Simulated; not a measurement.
Reactions of CH₆OS₂Si, SMILES `CSS[SiH2]O`.

Computed with an electronic-structure code on PBE0-D4/def2-TZVP structures; ΔE is electronic, products minus reactants. CBS: MP2 limit from def2 TZ/QZ plus the TZ coupled-cluster correction, frozen cores. This one scheme is used for every species, atoms too. For atomizations the MP2-based limit and the directly extrapolated one differ by several kJ/mol either way, and by 10 to 25 for some Ge, Se and Sn compounds, so smaller differences from it don't rank the levels. Open shells (•) are unrestricted, without spin–orbit coupling. Spin–orbit coupling would lower the free atoms: a little for C, O, S, Si. For Ge outer-core shells are correlated without core-valence functions, so the limit isn't a true one: a few kJ/mol of doubt a bond, and 10 to 20 or more in all where bonds break to atoms. Scalar relativity is left out up to krypton. Each species was taken in one conformer, which may not be the lowest.

Q: Order these by ΔE at CCSD(T)/CBS, lowest first. (An estimate is asked.)
A. `CSS[SiH2]O` → `O[SiH]` + `CSS`
B. `CSS[SiH2]O` + `[OH][GeH2][OH]` → `O[SiH2][O][GeH2][OH]` + `CSS`
C. `CSS[SiH2]O` + `CN[SiH2]Cl` → `CN([SiH2]O)[SiH2]Cl` + `CSS`
D. `CSS[SiH2]O` + `S[SiH]1CC1` → `CS[SiH]1CC1` + `O[SiH2]SS`
E. `CSS[SiH2]O` + CH₄ → `C[SiH2]SSC` + H₂O
F. `CSS[SiH2]O` + H–F → `O[SiH2]F` + `CSS`
G. `CSS[SiH2]O` → C• + 6 H• + O• + 2 S• + Si•
H. `CSS[SiH2]O` → `SCO[SiH2]S`

A: F (-79.2 kJ/mol), B (-57.0 kJ/mol), C (+6.2 kJ/mol), D (+19.1 kJ/mol), H (+60.1 kJ/mol), E (+97.8 kJ/mol), A (+258.1 kJ/mol), G (+3789.1 kJ/mol).

Largest T1 diagnostic: 0.016, for `O[SiH]`.

Wall-clock times of runs on species here (2 to 14 atoms): PBE0-D4/def2-TZVP relaxation (16 runs), 0.76 s to 2.9 min each on 2 to 4 threads, plus one NVIDIA H100 GPU for 3 of the runs; PBE0-D4/def2-TZVP vibrational analysis (13 runs), 0.8 s to 3.4 min each on 2 to 4 threads, plus one NVIDIA H100 GPU for one of the runs. They ran on various AMD EPYC, Arm Neoverse and Intel Xeon processors (where recorded). Some hosts and some GPUs were shared, and the program was a development build.
